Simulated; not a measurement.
`FCO[SiH2][SeH]` + H₂Se → `[SeH][SeH]` + `FCO[SiH3]`  (ligand exchange at the Se–Si bond)

Computed with an electronic-structure code on PBE0-D4/def2-TZVP structures; ΔE is electronic, products minus reactants. CCSD(T)/CBS adds triple-zeta CCSD(T) − MP2 to the extrapolated MP2 energy (def2 sets, frozen cores). Functionals use def2-TZVPP. B3LYP here is the variant with VWN-RPA as its local correlation; programs differ in this. For Se outer-core shells are correlated without core-valence functions, which leaves a few kJ/mol of doubt a bond. Scalar relativity is left out up to krypton. One conformer a species, not always the lowest.

| level | ΔE (kJ/mol) | difference from CCSD(T)/CBS |
| --- | --- | --- |
| PBE-D4 | 68.3 | -7.6 |
| r2SCAN-D4 | 73.7 | -2.2 |
| PBE0-D4 | 72.1 | -3.8 |
| B3LYP-D4 | 64.9 | -11.0 |
| ωB97M-V | 72.3 | -3.6 |
| PBE | 65.2 | -10.7 |
| r2SCAN | 72.6 | -3.3 |
| PBE0 | 69.1 | -6.8 |
| B3LYP | 60.1 | -15.8 |
| MP2/def2-TZVPP | 78.6 | 2.7 |
| SCS-MP2/def2-TZVPP | 71.8 | -4.1 |
| CCSD/def2-TZVPP | 74.1 | -1.8 |
| CCSD(T)/def2-TZVPP | 75.0 | -0.9 |
| MP2/def2-QZVPP | 78.6 | 2.7 |
| HF/CBS(def2) | 61.5 | -14.4 |
| CCSD/CBS(def2) | 75.1 | -0.8 |
| CCSD(T)/CBS | 75.9 | 0 |

Largest T1 diagnostic among the species: 0.012.

In def2-TZVPP, CCSD(T) changes the Hartree–Fock value by +11.6 kJ/mol (the triples alone add +0.8 kJ/mol) and MP2 changes it by +15.2 kJ/mol. The D4 term adds +4.9 kJ/mol with B3LYP and +2.9 kJ/mol with PBE0; it sums over pairs of atoms, weighted by their polarisabilities, and B3LYP, whose exchange is more repulsive, gets the larger term.

CCSD(T)/CBS has its own doubt, a few kJ/mol and more with outer-core shells, so smaller differences from it don't rank the levels.

Wall times of runs on species here (3 to 10 atoms): PBE-D4/def2-TZVPP single point (4 runs), 0.8 to 2.9 s each on 2 to 4 threads; r2SCAN-D4/def2-TZVPP single point (4 runs), 1.3 to 6 s each on 2 to 4 threads; PBE0-D4/def2-TZVP vibrational analysis (3 runs), 4.5 s to 2 min each on 2 threads; CCSD(T)/def2-TZVPP single point (4 runs), 1.4 s to 2.4 min each on 2 to 4 threads. They ran on various AMD EPYC, Arm Neoverse and Intel Xeon processors. The hosts were shared, so the times are rough. The program was a development build.
